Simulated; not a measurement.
The numbers below are computed, except where a source is named.
Species: No LXXII. Configuration: [Ar] 3d10 4s2 4p1. Code: a radial shooting solver on a logarithmic mesh with Libxc functionals. Model: Dirac Kohn-Sham, PBE, spin-unpolarised, spherical densities, point nucleus; open shells are shared between the two j in proportion to 2j + 1.

Normalised radial functions P(r) = r R(r) (large component), r in bohr:

| r | 3p3/2 | 4p1/2 |
|---|---|---|
| 0.0005558 | 0.0060 | 0.0729 |
| 0.0006267 | 0.0075 | 0.0798 |
| 0.0007009 | 0.0092 | 0.0869 |
| 0.0007903 | 0.0114 | 0.0954 |
| 0.000891 | 0.0142 | 0.1047 |
| 0.001005 | 0.0177 | 0.1151 |
| 0.001124 | 0.0216 | 0.1260 |
| 0.001267 | 0.0268 | 0.1389 |
| 0.001429 | 0.0332 | 0.1533 |
| 0.001611 | 0.0411 | 0.1695 |
| 0.001802 | 0.0501 | 0.1864 |
| 0.002031 | 0.0618 | 0.2067 |
| 0.00229 | 0.0762 | 0.2295 |
| 0.002582 | 0.0938 | 0.2551 |
| 0.002888 | 0.1136 | 0.2819 |
| 0.003256 | 0.1393 | 0.3140 |
| 0.003672 | 0.1703 | 0.3499 |
| 0.00414 | 0.2076 | 0.3900 |
| 0.00463 | 0.2490 | 0.4316 |
| 0.005221 | 0.3016 | 0.4807 |
| 0.005886 | 0.3638 | 0.5347 |
| 0.006637 | 0.4367 | 0.5936 |
| 0.007483 | 0.5216 | 0.6569 |
| 0.00837 | 0.6123 | 0.7195 |
| 0.009437 | 0.7223 | 0.7892 |
| 0.01064 | 0.8454 | 0.8598 |
| 0.012 | 0.9807 | 0.9287 |
| 0.01342 | 1.1161 | 0.9883 |
| 0.01513 | 1.2675 | 1.0428 |
| 0.01706 | 1.4196 | 1.0818 |
| 0.01923 | 1.5646 | 1.0983 |
| 0.02151 | 1.6840 | 1.0864 |
| 0.02426 | 1.7821 | 1.0361 |
| 0.02735 | 1.8337 | 0.9385 |
| 0.03083 | 1.8211 | 0.7861 |
| 0.03449 | 1.7352 | 0.5902 |
| 0.03889 | 1.5479 | 0.3227 |
| 0.04384 | 1.2500 | 0.0017 |
| 0.04943 | 0.8368 | -0.3575 |
| 0.05529 | 0.3530 | -0.7045 |
| 0.06234 | -0.2509 | -1.0547 |
| 0.07029 | -0.9075 | -1.3381 |
| 0.07925 | -1.5653 | -1.5046 |
| 0.08936 | -2.1622 | -1.5066 |
| 0.09995 | -2.6075 | -1.3292 |
| 0.1127 | -2.9116 | -0.9364 |
| 0.1271 | -3.0019 | -0.3558 |
| 0.1433 | -2.8728 | 0.3522 |
| 0.1602 | -2.5791 | 1.0443 |
| 0.1807 | -2.1340 | 1.7110 |
| 0.2037 | -1.6282 | 2.1922 |
| 0.2297 | -1.1380 | 2.4099 |
| 0.2569 | -0.7470 | 2.3550 |
| 0.2896 | -0.4295 | 2.0588 |
| 0.3266 | -0.2196 | 1.6085 |
| 0.3682 | -0.0985 | 1.1187 |
| 0.4118 | -0.0408 | 0.7128 |
| 0.4643 | -0.0136 | 0.3861 |
| 0.5236 | -0.0037 | 0.1803 |
| 0.5903 | -0.0008 | 0.0715 |
| 0.6603 | -0.0002 | 0.0256 |
| 0.7444 | 0.0000 | 0.0070 |
| 0.8394 | 0.0000 | 0.0015 |

3p3/2: eigenvalue -10121.9 eV, 1 radial node at r = 0.0594 bohr, <r> = 0.134 bohr, 90 % of the charge inside 0.200 bohr. 4p1/2: eigenvalue -5828.8 eV, 2 radial nodes at r = 0.0439, 0.135 bohr, <r> = 0.238 bohr, 90 % of the charge inside 0.342 bohr.

The run behind this took 0.1 s of wall time on one thread (processor not recorded).
